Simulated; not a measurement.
Total energies of In(NHMe2)Me3 (C₅H₁₆InN) from the program at PBE0-D4/def2-TZVP, gas phase (1 Eh = 27.2114 eV = 2625.5 kJ/mol). The reference geometry is relaxed at PBE-D4/def2-SVP.

```xyz
23

In    1.095   -0.315   -0.312
N    -1.273    0.311   -0.085
C    -1.420    1.683    0.412
C    -2.001   -0.680    0.715
H    -1.603    0.267   -1.059
H    -0.883    2.381   -0.259
H    -0.961    1.758    1.418
H    -2.486    2.002    0.492
H    -3.088   -0.450    0.802
H    -1.878   -1.684    0.264
H    -1.570   -0.711    1.736
C     1.554   -0.307    1.844
H     2.638   -0.477    2.007
H     1.006   -1.108    2.381
H     1.299    0.669    2.308
C     1.666    1.429   -1.538
H     0.948    1.588   -2.369
H     2.666    1.274   -1.991
H     1.712    2.356   -0.929
C     0.693   -2.237   -1.319
H    -0.052   -2.116   -2.133
H     0.316   -2.999   -0.607
H     1.621   -2.636   -1.779
```

```csv
state,geometry,energy (Eh)
charge 0 singlet,reference,-444.82850
charge 1 doublet,reference,-444.52626
charge 1 doublet,relaxed at PBE-D4/def2-SVP,-444.56063
free In atom (doublet),–,-190.11398
free N atom (quartet),–,-54.54382
free C atom (triplet),–,-37.80537
free H atom (doublet),–,-0.50104
```

In the def2 sets In takes a core potential; there is no spin–orbit coupling.

Work out the vertical ionisation energy to the doublet.

E(charge 1 doublet) − E(charge 0 singlet) = -444.52626 − (-444.82850) = 0.30224 Eh = 8.22 eV. For comparison, −ε of the highest occupied level is 6.46 eV at this level, 1.76 eV less.

How much does the charge 1 doublet relax, and what is the adiabatic ionisation energy?

Relaxation: -444.52626 − (-444.56063) = 0.03437 Eh = 0.94 eV. Adiabatic ionisation energy: 0.26787 Eh = 7.29 eV, without zero-point energy. 

What is the binding energy per atom against free atoms?

Atoms: 1 × (-190.11398) + 1 × (-54.54382) + 5 × (-37.80537) + 16 × (-0.50104) = -441.70129 Eh. Binding: -441.70129 − (-444.82850) = 3.12721 Eh = 85.10 eV, or 3.70 eV for each of 23 atoms (no zero-point energy, no counterpoise term).

Time and hardware: 3 timed runs behind this (PBE0-D4/def2-TZVP single point; inputs of 23 atoms) took 1.5 to 5.5 s of wall time each, on one NVIDIA H100 GPU, with 2 threads of AMD EPYC 7R13. Launch command: `dft run in.yaml --threads 2 --pin off --events-out ev --progress --plain --max-ram 31744MiB --backend cuda --devices 0, --max-vram 18GiB`. The hosts and some GPUs were shared with other jobs. The program was a development build.
